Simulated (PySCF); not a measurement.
Ga(H)(F)2(AsH3) (AsF₂GaH₄), SMILES [AsH3].[F][GaH][F] (of its parts, which are bonded in the computed structure), neutral, multiplicity 1. Atoms are numbered in the order given.

```xyz
8

Ga    -1.1119     0.3348     0.0000
H     -1.4777     1.8432     0.0000
F     -1.2530    -0.6532     1.4627
F     -1.2530    -0.6532    -1.4627
As     1.5651     0.0042     0.0000
H      2.4667     0.4308    -1.1405
H      1.9182    -1.4656     0.0000
H      2.4667     0.4308     1.1405
```

Geometry: B3LYP-D3(BJ)/def2-SVP. The structure was generated by enumeration; whether it is a known compound was not checked.

Computed with PBE0/pcSseg-1 run with PySCF.

GIAO shieldings, no solvent; atoms alike by connectivity are averaged. δ = σ(ref) − σ: ¹H against TMS (σ = 31.56 ppm); ¹⁹F against CFCl3 (σ = 167.2 ppm); ⁷⁵As against AsH3 (σ = 1910.2 ppm), references at their B3LYP-D3(BJ)/def2-TZVP geometries, non-relativistic.

| nucleus | atoms | count | δ (ppm) |
|---|---|---|---|
| ¹H | H2 | 1 | 5.34 |
| ¹H | H6, H7, H8 | 3 | 3.96 |
| ¹⁹F | F3, F4 | 2 | -173.6 |
| ⁷⁵As | As5 | 1 | 117.3 |
